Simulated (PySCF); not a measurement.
A geometry optimisation, step by step.

Compound: C₂H₅GeN₂P.
Numbering: `[N:1]#[C:2]/[CH:3]=[N:4]\[GeH2:5][PH2:6]` (hydrogens: H7 on C3; H8, H9 on Ge5; H10, H11 on P6)

Method: PySCF, PBE0-D3(BJ)/def2-SVP geometry optimisation, gas phase; density fitting, grid level 1; the optimiser is geomeTRIC in internal coordinates, started from a GFN2-xTB structure with every atom displaced at random (about 0.01 Å). 8 of its 15 geometries are shown. The frame can shift and turn from step to step; on so coarse a grid that alone can change the energy by a few meV, and forces under 0.02 eV/Å are noise.

Step 0: E = -70910.5747 eV, largest atomic force 2.855 eV/Å
```
atom  x, y, z in Å  |  force x, y, z in eV/Å
N1      1.108   -2.433   -0.183    0.021  -0.237  -0.011
C2      1.510   -1.348   -0.192   -0.371  -0.896  -0.032
C3      1.927    0.014   -0.216    2.705  -0.867  -0.285
N4      1.213    1.005   -0.077   -1.849   1.946   0.246
Ge5    -0.641    1.082    0.198    0.589   0.269   0.436
P6     -1.739   -0.904    0.608    0.715  -0.293   1.108
H7      3.028    0.170   -0.361   -0.325  -0.280  -0.008
H8     -0.635    2.022    1.394   -0.233   0.010   0.442
H9     -1.033    1.949   -0.958   -0.429   0.218  -0.767
H10    -1.713   -1.277   -0.720    0.031  -0.386  -1.082
H11    -2.987   -0.305    0.492   -0.854   0.516  -0.046
```

Step 2: E = -70910.7579 eV, largest atomic force 0.587 eV/Å
```
atom  x, y, z in Å  |  force x, y, z in eV/Å
N1      0.956   -2.754   -0.202   -0.055   0.021   0.007
C2      1.347   -1.663   -0.193    0.501  -0.285  -0.111
C3      1.906   -0.319   -0.218   -0.488  -0.095   0.110
N4      1.208    0.720   -0.060    0.339   0.271   0.002
Ge5    -0.626    0.863    0.244   -0.143   0.007  -0.042
P6     -1.744   -1.149    0.622   -0.079  -0.029  -0.018
H7      2.998   -0.271   -0.386   -0.059   0.029  -0.012
H8     -0.726    1.730    1.508    0.008   0.016   0.011
H9     -1.124    1.646   -0.983    0.005   0.004   0.001
H10    -1.715   -1.538   -0.753   -0.026   0.018   0.048
H11    -3.002   -0.476    0.492   -0.003   0.043   0.003
```

Step 4: E = -70910.7844 eV, largest atomic force 0.083 eV/Å
```
atom  x, y, z in Å  |  force x, y, z in eV/Å
N1      1.070   -2.813   -0.245   -0.038   0.006   0.003
C2      1.416   -1.707   -0.210    0.071  -0.023   0.010
C3      1.898   -0.334   -0.199   -0.029  -0.008  -0.077
N4      1.201    0.706   -0.044    0.021   0.030   0.051
Ge5    -0.639    0.866    0.242   -0.021  -0.017  -0.003
P6     -1.794   -1.123    0.634    0.009  -0.003   0.000
H7      2.988   -0.253   -0.370    0.005  -0.003   0.027
H8     -0.735    1.744    1.499   -0.006   0.006  -0.002
H9     -1.119    1.647   -0.994    0.004  -0.001  -0.008
H10    -1.773   -1.523   -0.736   -0.011   0.003  -0.007
H11    -3.035   -0.420    0.496   -0.006   0.010   0.005
```

Step 6: E = -70910.7866 eV, largest atomic force 0.055 eV/Å
```
atom  x, y, z in Å  |  force x, y, z in eV/Å
N1      1.053   -2.809   -0.284   -0.004   0.004   0.004
C2      1.426   -1.713   -0.227   -0.026   0.012   0.001
C3      1.910   -0.340   -0.183    0.037  -0.007  -0.008
N4      1.214    0.699   -0.018   -0.048  -0.015   0.023
Ge5    -0.635    0.859    0.233    0.031   0.003   0.006
P6     -1.809   -1.115    0.638    0.017   0.005  -0.010
H7      3.004   -0.259   -0.322   -0.003   0.004  -0.001
H8     -0.747    1.752    1.478   -0.009   0.001  -0.006
H9     -1.095    1.630   -1.017    0.009  -0.007  -0.009
H10    -1.805   -1.522   -0.730   -0.005   0.002  -0.009
H11    -3.039   -0.392    0.506    0.000  -0.001   0.009
```

Step 8: E = -70910.7888 eV, largest atomic force 0.039 eV/Å
```
atom  x, y, z in Å  |  force x, y, z in eV/Å
N1      0.987   -2.789   -0.349    0.026  -0.010  -0.006
C2      1.413   -1.716   -0.248   -0.037   0.007   0.012
C3      1.926   -0.358   -0.139   -0.019   0.020  -0.010
N4      1.236    0.684    0.040    0.026  -0.028   0.009
Ge5    -0.619    0.854    0.218   -0.006   0.029  -0.010
P6     -1.813   -1.103    0.632    0.002  -0.010  -0.014
H7      3.025   -0.287   -0.240    0.003  -0.005   0.007
H8     -0.778    1.779    1.436   -0.002   0.000  -0.005
H9     -1.025    1.593   -1.070    0.006  -0.005   0.004
H10    -1.840   -1.507   -0.737   -0.003   0.008   0.007
H11    -3.034   -0.360    0.527    0.004  -0.003   0.005
```

Step 10: E = -70910.7914 eV, largest atomic force 0.063 eV/Å
```
atom  x, y, z in Å  |  force x, y, z in eV/Å
N1      0.904   -2.768   -0.549    0.028   0.004  -0.016
C2      1.374   -1.737   -0.302   -0.040   0.000   0.025
C3      1.935   -0.425   -0.010   -0.025  -0.009  -0.012
N4      1.274    0.631    0.187    0.048   0.023   0.035
Ge5    -0.583    0.868    0.171   -0.018  -0.012  -0.031
P6     -1.826   -1.050    0.618    0.001  -0.003   0.002
H7      3.040   -0.406    0.019    0.004  -0.007  -0.004
H8     -0.838    1.876    1.302    0.014   0.003  -0.001
H9     -0.844    1.516   -1.201   -0.012   0.003   0.013
H10    -1.928   -1.442   -0.749   -0.001  -0.002  -0.002
H11    -3.028   -0.272    0.585    0.001   0.000  -0.009
```

Step 12: E = -70910.7927 eV, largest atomic force 0.034 eV/Å
```
atom  x, y, z in Å  |  force x, y, z in eV/Å
N1      0.874   -2.743   -0.686    0.002   0.001  -0.007
C2      1.339   -1.741   -0.334   -0.002   0.005   0.007
C3      1.922   -0.470    0.077    0.003  -0.024  -0.009
N4      1.289    0.601    0.288    0.012   0.028   0.014
Ge5    -0.558    0.881    0.144   -0.014  -0.019  -0.003
P6     -1.830   -1.014    0.608   -0.007   0.005   0.001
H7      3.022   -0.501    0.183    0.001   0.002   0.003
H8     -0.858    1.940    1.215    0.004  -0.001   0.001
H9     -0.737    1.471   -1.266   -0.005   0.002   0.004
H10    -1.961   -1.408   -0.756    0.006  -0.001  -0.002
H11    -3.023   -0.224    0.598   -0.001   0.002  -0.010
```

Step 14: E = -70910.7935 eV, largest atomic force 0.031 eV/Å
```
atom  x, y, z in Å  |  force x, y, z in eV/Å
N1      0.877   -2.720   -0.738   -0.011   0.003   0.003
C2      1.334   -1.730   -0.346    0.014  -0.001  -0.008
C3      1.917   -0.474    0.107    0.007   0.011   0.006
N4      1.289    0.599    0.329   -0.021  -0.021  -0.010
Ge5    -0.557    0.879    0.145    0.014   0.012   0.010
P6     -1.838   -1.010    0.608   -0.004   0.003  -0.002
H7      3.014   -0.518    0.238   -0.001   0.003   0.005
H8     -0.871    1.952    1.197   -0.007  -0.005   0.003
H9     -0.717    1.453   -1.275    0.004  -0.001  -0.001
H10    -1.940   -1.422   -0.753    0.005  -0.001  -0.003
H11    -3.030   -0.218    0.560    0.000  -0.004  -0.004
```

**Question.** Summarise the path.

**Answer.** The energy falls by 21.11 kJ/mol from step 0 to step 14; nine tenths of that is first reached at step 3. It rises by more than 0.2 meV at step 2. The largest force goes from 2.855 to 0.031 eV/Å. Among the bonds P6–H10 changes most, from 1.379 to 1.426 Å; the atoms move by 0.327 Å rms after alignment.

**Question.** Follow the three bonds and two angles with the largest change from start to end.

**Answer.** 
```csv
step,E above end (kJ/mol),largest force (eV/Å),P6–H10 (Å),P6–H11 (Å),Ge5–H9 (Å),H8–Ge5–H9 (°),N4–Ge5–H8 (°)
0,21.11,2.855,1.379,1.389,1.497,104.5,97.9
1,2.55,0.558,1.440,1.441,1.558,110.3,104.7
2,3.44,0.587,1.429,1.432,1.539,110.3,104.0
3,1.12,0.203,1.427,1.432,1.537,110.3,103.8
4,0.87,0.083,1.427,1.432,1.538,110.3,103.6
5,0.76,0.074,1.426,1.432,1.538,110.2,103.4
6,0.67,0.055,1.427,1.433,1.539,110.2,103.3
7,0.52,0.041,1.427,1.433,1.539,110.2,103.3
8,0.45,0.039,1.427,1.433,1.540,110.3,103.5
9,0.32,0.046,1.426,1.432,1.539,110.4,103.7
10,0.20,0.063,1.426,1.432,1.540,110.6,104.0
11,0.14,0.061,1.426,1.432,1.540,110.6,104.1
12,0.08,0.034,1.426,1.431,1.540,110.6,104.0
13,0.04,0.020,1.426,1.431,1.539,110.5,103.9
14,0.00,0.031,1.426,1.432,1.540,110.5,103.8
```

The cost below is that of the whole optimisation. Hardware: one thread, Arm Neoverse V1 (aarch64), no GPU, on a shared host. Cost: 2.5 min, 0.55 GiB resident at most.
